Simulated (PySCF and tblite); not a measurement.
Values are calculated unless marked as measured or tabulated.
C₄H₃F₃O₂, numbered as in [CH3:1][O:2][C:3](=[O:4])[C:5]([F:6])=[C:7]([F:8])[F:9].

Free energies: CAM-B3LYP-D3(BJ)/pcSseg-1 (IEF-PCM, tetrahydrofuran) on GFN2-xTB structures plus GFN2-xTB thermal terms, symmetry and mirror images included. Conformers within 2.5 kcal/mol (GFN2-xTB free energy) were kept, 10 at most. Couplings: B3LYP/6-31G* with pcJ-1 on H, F (gas phase; spin-dipole term only for pairs with B, N, F, Si or P). Couplings are for ¹H. H–H couplings come out 0.1 to 0.9 Hz lower than with pcJ-1 on all atoms. Programs: PySCF with density fitting and tblite.

Torsions listed: C1–O2–C3–O4, O2–C3–C5–F6.

```tsv
conformer	shape	weight %
1	0°, 0°	60.0
2	0°, 180°	40.0
```

Q: Give the couplings in each conformer and the averages at 298.15 K (pairs that fast motion interchanges averaged).

A: 
```
 coupling  pairs      1      2  average (Hz)
²J(H1,H1)      3  -11.9  -11.8         -11.8
```

The minima are those of GFN2-xTB; planar forms about aryl–S or allylic bonds may be saddles in DFT.

F–F couplings are left out: such levels miss them by tens of Hz and can give the wrong sign.


Conformer gaps in pcSseg-1 on xTB geometries can be 2 kcal/mol off for S=O, P=O and other polar bonds.

Time and hardware: the calculation behind this (12 atoms in its input) took 97 s of wall time on one thread of Arm Neoverse V2. The host was shared, so the time is rough.
